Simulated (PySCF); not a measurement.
**Dipole moment and polarisability of `N#Cc1coc(F)cc1=S`**

C6H2FNOS.
SMILES with atom numbers: `[N:1]#[C:2][c:3]1[cH:4][o:5][c:6]([F:7])[cH:8][c:9]1=[S:10]` (hydrogens: H11 on C4; H12 on C8)

Structure used (PBE0-D3(BJ)/def2-SVP), in Å, numbered top down from 1:
```
atom  x, y, z in Å
N1     3.484   -0.387   -0.425
C2     2.340   -0.268   -0.288
C3     0.923   -0.190   -0.116
C4     0.221   -1.348   -0.043
O5    -1.111   -1.380    0.118
C6    -1.761   -0.220    0.214
F7    -3.035   -0.424    0.371
C8    -1.178    0.993    0.155
C9     0.250    1.112   -0.022
S10    1.046    2.545   -0.112
H11    0.656   -2.346   -0.107
H12   -1.794    1.887    0.242
```

Level: wB97X-D/def2-SVPD (PySCF), static field, nuclei fixed, core orbitals frozen in the response. The polarisability tensor in these axes (au):

```
x   124.37  18.23  -8.08
y    18.23 125.00  -1.69
z    -8.08  -1.69  58.16
```

Diagonalise the tensor; give its mean and Δα, where Δα² is half the sum of the squared differences of the eigenvalues.

Principal values 57.18, 106.88 and 143.47 au; mean 102.51 au = 15.19 Å³ = 16.90 × 10⁻⁴⁰ C²·m²/J; Δα = 75.01 au (73 % of the mean).

What is the dipole moment, and where does it point?

(-4.60, -3.01, 0.53) D, 5.52 D in size, pointing from the negative to the positive side. Measured along this direction, the outermost atoms are N1 at the negative end and F7 at the positive end.

Sum over states: ᾱ = Σ f/ω², ω in Eh. What share falls to these 6 lowest TDDFT singlets (eV, f)? 2.53, 0.0000; 4.13, 0.0003; 4.28, 0.1484; 4.55, 0.2086; 5.63, 0.0585; 6.31, 0.0293.

They add up to 15.40 au, 15.0 % of the 102.51 au; the largest single term is 7.47 au, from the state at 4.55 eV. Terms in order: 0.00, 0.02, 6.00, 7.47, 1.37, 0.55 au. Higher excitations give the rest. The strengths listed sum to 0.445.

Give the eigenvalues of the traceless quadrupole moment Θ = ½Σq(3rr − r²1), origin at the centre of nuclear charge.

-16.09, 7.59, 8.50 D·Å. The values depend on the origin, since the dipole doesn't vanish. The electronic extent ⟨r²⟩ about the same centre is 1638 bohr², a root-mean-square distance of 2.42 Å for the 78 electrons.

Along which axes do the principal values lie, and how far do the nuclei extend along each?

Largest value along (0.71, 0.70, -0.08), where the nuclei span 5.01 Å; middle along (-0.70, 0.71, 0.09), 5.36 Å; least along (0.12, -0.01, 0.99), 0.01 Å. The strongest response doesn't lie along the longest of the three spans.

Orientational against electronic polarisability at 250 K (dilute gas, rigid molecules)?

In Gaussian units μ²/3kT = 294.23 Å³ against 15.19 Å³, a ratio of 19.37; the Debye molar polarisation (4π/3)N_A(α + μ²/3kT) is 780.5 cm³/mol, leaving out the vibrational part.

What molar refraction does this α imply?

Lorentz–Lorenz: R = (4π/3)N_A α = 2.5225 cm³/(mol·Å³) × 15.19 Å³ = 38.3 cm³/mol, in the limit of long wavelengths.

Geometry: PBE0-D3(BJ)/def2-SVP; no solvent, vibrations or thermal averaging.

wB97X-D is run here without its empirical dispersion term; that term would change no orbital, density or response property at a fixed geometry.

The TDDFT wB97X-D/def2-SVPD run behind this (12 atoms in its input) took 50 s of wall time on one thread of Arm Neoverse V2, with a peak memory of 1 GiB. The host was shared with other jobs.
